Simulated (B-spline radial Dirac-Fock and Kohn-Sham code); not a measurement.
Auger decay of the 3p3/2 hole in Rf⁵⁺

System: Rf⁵⁺, configuration [Rn] 5f13 (tabulated as the ground configuration, which this calculation does not bear out).

Model: independent-particle radiative and Coulomb Auger rates from relativistic LDA hole-state orbitals, with Dirac-Fock energies. Program: a radial atomic solver. Kinetic energies are configuration averages from the vacuum level; the two-hole energies are estimated from single-hole states.

| transition | kinetic energy (eV) | width (meV) | share (%) |
| --- | --- | --- | --- |
| M3-M5N6 | – | 3170 | 24.7 |
| M3-M5N7 | – | 3800 | 29.7 |
| M3-M4O3 | 276.5 | 157 | 1.2 |
| M3-M5O1 | 367.6 | 374 | 2.9 |
| M3-M5O2 | 461.1 | 423 | 3.3 |
| M3-M5O3 | 589.3 | 354 | 2.8 |
| M3-M5O5 | 747.5 | 191 | 1.5 |
| M3-M5O6 | 907.5 | 238 | 1.9 |
| M3-M5O7 | 911.1 | 268 | 2.1 |
| M3-N2N3 | 2284.8 | 128 | 1.0 |
| M3-N3N3 | 2759.8 | 150 | 1.2 |
| M3-N3N4 | 3096.6 | 230 | 1.8 |
| M3-N3N5 | 3182.6 | 292 | 2.3 |
| M3-N3N6 | – | 232 | 1.8 |
| M3-N3N7 | – | 263 | 2.1 |
| M3-N6N7 | – | 284 | 2.2 |

A dash stands for an energy that rests on an unreliable hole state.

Coster-Kronig rates are the weakest part of this model and often come out 1.5 to 2.5 times too large. The listed channels hold 82 % of the non-radiative rate. Summed by principal shells, of 12.8 eV in all: MMN 54.4 %, MMO 18.5 %, MNN 18.3 %, MNO 5.7 %, MMP 2.0 %, MNP 0.5 %.
